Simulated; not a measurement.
Reaction (redistribution): `C[SiH]([SiH3])[SbH2]` + `NC([SiH3])[AsH2]` → `N[CH]([SiH3])[SbH2]` + `C[SiH]([SiH3])[AsH2]`

Calculated with an electronic-structure code (gas phase, PBE0-D4/def2-TZVP geometries, no zero-point term in ΔE). CCSD(T)/CBS is the MP2 limit (def2-TZVPP, def2-QZVPP) plus CCSD(T) − MP2 in def2-TZVPP, frozen cores. DFT in def2-TZVPP. B3LYP here is the variant with VWN-RPA as its local correlation; programs differ in this. def2 core potentials past Kr. For As, Sb outer-core shells are correlated without core-valence functions, which leaves a few kJ/mol of doubt a bond. Scalar relativity is left out up to krypton. One conformer a species, not always the lowest.

| level | ΔE (kJ/mol) | difference from CCSD(T)/CBS |
| --- | --- | --- |
| r2SCAN-D4 | 2.4 | -2.0 |
| r2SCAN | 2.4 | -2.0 |
| PBE0 | 6.1 | 1.7 |
| B3LYP | 4.5 | 0.1 |
| CCSD/def2-TZVPP | 6.0 | 1.6 |
| CCSD(T)/def2-TZVPP | 4.7 | 0.3 |
| HF/def2-QZVPP | 10.8 | 6.4 |
| MP2/def2-QZVPP | 4.8 | 0.4 |
| SCS-MP2/def2-QZVPP | 5.2 | 0.8 |
| CCSD/CBS(def2) | 5.8 | 1.4 |
| CCSD(T)/CBS | 4.4 | 0 |

Largest T1 diagnostic among the species: 0.013.

From PBE to PBE0 (25 % exact exchange), in def2-TZVPP and without D4, ΔE moves by +3.1 kJ/mol. In def2-TZVPP, CCSD(T) changes the Hartree–Fock value by −6.7 kJ/mol (the triples alone add −1.3 kJ/mol) and MP2 changes it by −6.2 kJ/mol.

CCSD(T)/CBS has its own doubt, a few kJ/mol and more with outer-core shells, so smaller differences from it don't rank the levels.

Wall-clock times of runs on species here (12 to 13 atoms): PBE0-D4/def2-TZVPP single point (4 runs), 2.8 to 8 s each; MP2/def2-QZVPP single point (4 runs), 20 to 54 s each; PBE0-D4/def2-TZVP relaxation (4 runs), 31 to 65 s each; PBE0-D4/def2-TZVP vibrational analysis, 5.2 min. They ran on 4 threads of various Arm Neoverse processors (where recorded). Some hosts were shared with other jobs. The program was a development build.
